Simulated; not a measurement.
Reactions of trimethyl borate (`COB(OC)OC`).

Program: an electronic-structure code. Geometries: PBE0-D4/def2-TZVP. ΔE: electronic, gas phase. CCSD(T)/CBS adds triple-zeta CCSD(T) − MP2 to the extrapolated MP2 energy (def2 sets, frozen cores). This one scheme is used for every species, atoms too. No spin–orbit coupling; open shells (•) take unrestricted orbitals. Spin–orbit coupling would lower the free atoms: a little for B, C, O. def2 core potentials past Kr. Bonds to Ga, Zr are less sure, by a few kJ/mol each and by 10 to 20 or more in all where they break to atoms, as the def2 sets lack core-valence functions. Scalar relativity is left out up to krypton. Each species was taken in one conformer, which may not be the lowest. Close contacts that the SMILES don't draw, and that count in the energies: Ga···S 2.62 Å in `S[CH2][GaH2]`.

Problem. Order these by ΔE at CCSD(T)/CBS, lowest first. (Best estimate.)
A. `COB(OC)OC` → B• + 3 C• + 9 H• + 3 O•
B. `COB(OC)OC` + `S[CH2][GaH2]` → `COB(S)OC` + `CO[CH2][GaH2]`
C. `COB(OC)OC` + `[OH][Zr]([OH])([OH])[SH]` → `COB(O)OC` + `C[O][Zr]([OH])([OH])[SH]`
D. `COB(OC)OC` + H₂O → `COB(O)OC` + CH₃OH
E. `COB(OC)OC` + `SC1C=N1` → `CC1(S)C=N1` + `COB(O)OC`

Solution. E (-16.5 kcal/mol), C (-2.1 kcal/mol), D (+1.5 kcal/mol), B (+29.1 kcal/mol), A (+1577.8 kcal/mol).

Largest T1 diagnostic: 0.017, for `[OH][Zr]([OH])([OH])[SH]`.

Wall times of runs on species here: PBE0-D4/def2-TZVP vibrational analysis (9 runs), 0.8 s to 3.4 min each. They ran on 2 to 4 threads of various AMD EPYC, Arm Neoverse and Intel Xeon processors (where recorded), plus one NVIDIA H100 GPU for 2 of the runs. Some shared hosts and GPUs; development build.
